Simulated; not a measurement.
The numbers below are computed, except where a source is named.
Rg I, 111 electrons, occupied as [Hg] 5f14 6p5.5 6d10 7s1.5 (fractional occupations, a model configuration). Level of theory: scalar-relativistic Kohn-Sham, PBE, spin-polarised, spherical densities, point nucleus; open shells are filled with parallel spins first (spin-orbit coupling, left out, can overturn this in heavy ions) (a radial shooting solver on a logarithmic mesh with Libxc functionals).

X-ray form factor f0, the Fourier transform of the density (f0(0) = 111):

| sin(theta)/lambda (1/angstrom) | f0 (electrons) |
|---|---|
| 0.05 | 109.594 |
| 0.1 | 105.842 |
| 0.15 | 100.755 |
| 0.2 | 95.245 |
| 0.25 | 89.849 |
| 0.3 | 84.793 |
| 0.4 | 75.852 |
| 0.5 | 68.297 |
| 0.6 | 61.866 |
| 0.8 | 51.637 |
| 1 | 44.095 |
| 1.25 | 37.298 |
| 1.5 | 32.256 |
| 2 | 24.472 |

Run time: the calculation behind this took 0.42 s on one thread of Arm Neoverse V2. The host was shared with other jobs, which can slow a run.
